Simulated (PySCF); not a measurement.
The same groups moved round the core (cyclohexane boryl+boryl). Isolated molecules, 0 K electronic values unless said otherwise. One relaxed conformer stands for each flexible species; it need not be the lowest. Strings in code marks are SMILES.

The S1 excitation (TDA) from two functionals at the same geometries (B3LYP-D3(BJ)/def2-SVP), both in PySCF: PBE-D3(BJ)/def2-TZVP and B3LYP-D3(BJ)/def2-TZVP. B3LYP has the VWN-RPA correlation part, as in Gaussian. Excitations are Tamm–Dancoff values on a coarser integration grid. The basis has no diffuse functions, so Rydberg states are missing or too high.

```csv
species,B3LYP-D3(BJ)/def2-TZVP (eV)
`BC1(B)CCCCC1`,4.14
`B[C@H]1CC[C@@H](B)CC1`,5.22
`B[C@H]1CC[C@H](B)CC1`,5.40
`B[C@@H]1CCC[C@@H](B)C1`,5.08
`[C@H]1(B)CCC[C@@H](B)C1`,5.00
`B[C@H]1[C@@H](B)CCCC1`,5.17
```

What does PBE-D3(BJ)/def2-TZVP give for each?


- `BC1(B)CCCCC1`: 3.66
- `B[C@H]1CC[C@@H](B)CC1`: 4.57
- `B[C@H]1CC[C@H](B)CC1`: 4.72
- `B[C@@H]1CCC[C@@H](B)C1`: 4.34
- `[C@H]1(B)CCC[C@@H](B)C1`: 4.27
- `B[C@H]1[C@@H](B)CCCC1`: 4.42
Over these rows, drawn at random from the members with no instability flagged (it was tested for open shells, ions and some series alone), PBE minus B3LYP-D3(BJ): mean -0.67 eV, from -0.74 eV to -0.48 eV.
